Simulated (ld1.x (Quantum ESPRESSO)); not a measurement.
Before and after: TM potential for polonium

Po, norm-conserving Troullier–Martins (Kleinman–Bylander form), made with ld1.x (Quantum ESPRESSO) 7.5 (revPBE, scalar-relativistic). Core [Xe] 4f14, reference 5d10 6s2 6p3 (charge +1). Waves: 6s (bound): rc 1.40 bohr; 5d (bound): rc 1.45 bohr; 6p (bound): rc 2.10 bohr. Local part: the p channel. Core correction: Bessel-smoothed model core inside 1.05 bohr.

All-electron outer shells of the reference configuration (revPBE, scalar-relativistic, ld1.x):

```
shell  level (eV)  outermost node (bohr)  outermost maximum (bohr)
   5p     -114.72                   0.47                      0.83
   5d      -41.73                   0.50                      0.99
   6s      -24.91                   0.96                      1.77
   6p      -12.90                   1.10                      2.24
```

Change: wave 6s (bound): rc 1.40 bohr becomes 6s (bound): rc 1.96 bohr.

Cutoffs: the cutoffs (Ry, on a coarse ladder) from which the occupation-weighted sum of valence levels, in a spherical-Bessel basis at the reference potential, stays within 10 and 1 mRy of its value at 400 Ry; they do not see the model core or the augmentation charge, which bear on the density cutoff. Errors are all-electron minus pseudo energies relative to the spin-unpolarised reference configuration.

**Question.** How do hardness, ghosts and transferability respond?

**Answer.** The potential gets softer (90 Ry and 180 Ry → 60 Ry and 100 Ry); of the 7 tests that both files solve, the error grows in 0 and shrinks in 1 by more than 15 % and 0.3 meV (median size 21.8 → 19.4 meV); neither file shows a bound ghost. A larger radius leaves more room for a smooth pseudo-wave, so fewer plane waves are needed.

| quantity | base | changed |
| --- | --- | --- |
| cutoff, loose | 90 Ry | 60 Ry |
| cutoff, tight | 180 Ry | 100 Ry |
| loose cutoff by channel (10 mRy a level) | s 40 Ry, d 50 Ry, p 10 Ry | s 25 Ry, d 50 Ry, p 10 Ry |
| bound ghosts | none | none |
| error for 5d10 6s2 6p4, meV [ΔE -9.15 eV] | +5.6 | +6.0 |
| error for 5d10 6s2 6p2, meV [ΔE 16.92 eV] | -7.4 | -6.9 |
| error for 5d10 6s2 6p1, meV [ΔE 42.32 eV] | -22 | -19 |
| error for 5d10 6s0 6p6, meV [ΔE 14.04 eV] | -92 | -42 |
| error for 5d9 6s2 6p5, meV [ΔE 20.21 eV] | -339 | -363 |
| error for 5d10 6s2 6p3.5, meV [ΔE -5.49 eV] | +3.0 | +3.1 |
| error for 5d9 6s2 6p4, meV [ΔE 30.54 eV] | -281 | -314 |
| s: phases at 2.31 bohr within 0.05 rad from the reference energy up to (Ry; the scan ends near 5) | 1.5 | 1.6 |
| p: phases at 2.31 bohr within 0.05 rad from the reference energy up to (Ry; the scan ends near 5) | 3.4 | 3.4 |
| d: phases at 2.31 bohr within 0.05 rad from the reference energy up to (Ry; the scan ends near 5) | -0.6 | -0.6 |

Cost: of two timed runs behind this, the shorter needed 1.4 s of wall time and the longer 1.5 s, on one thread (processor not recorded).
